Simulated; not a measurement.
Reactions of C3H10Ge (`C[CH2][GeH2][CH3]`).

Computed with an electronic-structure code on PBE0-D4/def2-TZVP structures; ΔE is electronic, products minus reactants. CBS: MP2 limit from def2 TZ/QZ plus the TZ coupled-cluster correction, frozen cores. This one scheme is used for every species. Functionals use def2-TZVPP. B3LYP here is the variant with VWN-RPA as its local correlation; programs differ in this. For Br, Ge, Ti outer-core shells are correlated without core-valence functions, which leaves a few kJ/mol of doubt a bond. Scalar relativity is left out up to krypton. Each species was taken in one conformer, which may not be the lowest.

```
                                                                                      reaction  HF/CBS(def2) (eV)  B3LYP-D4 (eV)  CCSD/CBS(def2) (eV)  PBE-D4 (eV)  CCSD(T)/CBS(def2) (eV)
                       `C[CH2][GeH2][CH3]` + `C=N[SiH2]Br` → `C=[N][GeH2][CH3]` + `CC[SiH2]Br`               0.19           0.18                 0.20         0.15                    0.19
                                   `C[CH2][GeH2][CH3]` + `CC(C)S` → `CSC(C)C` + `C[CH2][GeH3]`               0.39           0.35                 0.40         0.34                    0.39
                                      `C[CH2][GeH2][CH3]` + `C=O` → `[CH3][GeH2][CH]=O` + `CC`              -0.04          -0.07                 0.03        -0.10                    0.02
                                     `C[CH2][GeH2][CH3]` + `C#CO` → `C#C[O][GeH2][CH3]` + `CC`              -0.95          -0.81                -0.73        -0.72                   -0.72
                               `C[CH2][GeH2][CH3]` + `O[Si]O` → `CO[Si]O` + `[CH3][GeH2][CH3]`               0.34           0.40                 0.50         0.44                    0.50
                                          `C[CH2][GeH2][CH3]` + H₂S → `[CH3][GeH2][SH]` + `CC`              -0.84          -0.75                -0.69        -0.74                   -0.68
                                        `C[CH2][GeH2][CH3]` + HCl → `[CH3][GeH2][CH2]Cl` + CH₄               0.12           0.10                 0.17         0.10                    0.15
`C[CH2][GeH2][CH3]` + `[OH][Ti]([Cl])([Cl])[Cl]` → `C[O][Ti]([Cl])([Cl])[Cl]` + `C[CH2][GeH3]`               0.47           0.53                 0.64         0.56                    0.62
                                   `C[CH2][GeH2][CH3]` + `C=CS` → `C=CSC` + `[CH3][GeH2][CH3]`              -0.09          -0.09                -0.05        -0.11                   -0.06
                                     `C[CH2][GeH2][CH3]` + `C#CF` → `[CH3][GeH2][C]#CF` + `CC`              -0.63          -0.49                -0.47        -0.47                   -0.46
```

Largest T1 diagnostic: 0.024, for `[OH][Ti]([Cl])([Cl])[Cl]`.

Wall times of runs on species here (2 to 15 atoms): PBE-D4/def2-TZVPP single point (26 runs), 0.2 to 3.9 s each on 2 to 8 threads; PBE0-D4/def2-TZVPP single point (26 runs), 0.2 to 6.5 s each on 2 to 8 threads; B3LYP-D4/def2-TZVPP single point (26 runs), 0.25 to 9 s each on 2 to 8 threads; PBE0-D4/def2-TZVP relaxation (26 runs), 0.6 to 69 s each on 2 to 8 threads; CCSD(T)/def2-TZVPP single point (26 runs), 0.25 s to 17 min each on 2 to 8 threads, plus one NVIDIA H100 GPU for 2 of the runs; PBE0-D4/def2-TZVP vibrational analysis (22 runs), 1.5 s to 4.4 min each on 2 to 8 threads. They ran on various AMD EPYC, Arm Neoverse and Intel Xeon processors (where recorded). Some hosts and some GPUs were shared, and the program was a development build.
